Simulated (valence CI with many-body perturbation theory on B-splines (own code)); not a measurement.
Results of a calculation; reference values are marked as such.
Sensitivity of CI+MBPT for Bk⁶⁵⁺

Level of theory: relativistic CI+MBPT: four valence electrons over a frozen Dirac-Fock core [Ar] 3d10, radial functions for each j: 6 s, 6 p, 5 d, 3 f, 1 g, with the one-electron correlation potential Σ1 (screened to all orders), the two-electron term Σ2, the three-electron term Σ3, Breit, model QED; selected single and double excitations, second order for the rest, scaled by the run's own slope (own B-spline code, finite nucleus).

No measured spectrum was set against this ion. As an estimate, large intervals hold to a few tenths of a per cent, small ones and those within an open d or f shell to about a per cent.

The reference run has the lowest level (4s^2 4p1/2^2) J=0 and an ionisation energy of 4945.21 eV. Its largest variational space holds 10000 state functions.

Levels are named by their leading jj configuration (3d3/2^4 stands for four electrons in 3d with j = 3/2), which in mixed levels can hold well under half, so a name can repeat and another be missing.

Reference levels: (4s^2 4p1/2 4p3/2) J=1 3312560, (4s^2 4p1/2 4p3/2) J=2 3361860, (4s 4p1/2^2 4p3/2) J=2 4624690, (4s 4p1/2^2 4p3/2) J=1 4793830, (4s^2 4p1/2 4d3/2) J=2 5221090, (4s^2 4p1/2 4d3/2) J=1 5452080, (4s^2 4p1/2 4d5/2) J=2 6010890, (4s^2 4p1/2 4d5/2) J=3 6024510, (4s 4p1/2^2 4d3/2) J=1 6548050, (4s 4p1/2^2 4d3/2) J=2 6596530, (4s^2 4p3/2^2) J=2 6713820, (4s^2 4p3/2^2) J=0 6822390 cm⁻¹.

Rank these changes by the mean size of the shift of these levels, smallest first.
A. scale of Σ1 1 → 0
B. hole-hole ladder in Σ2 on → off
C. three-electron term on → off

B (93 cm⁻¹), C (230 cm⁻¹), A (3500 cm⁻¹).

Run times: 4 timed runs behind this took 17 to 18 s of wall time each, on one thread of Intel Xeon 6975P-C (Granite Rapids). The hosts were shared with other jobs.
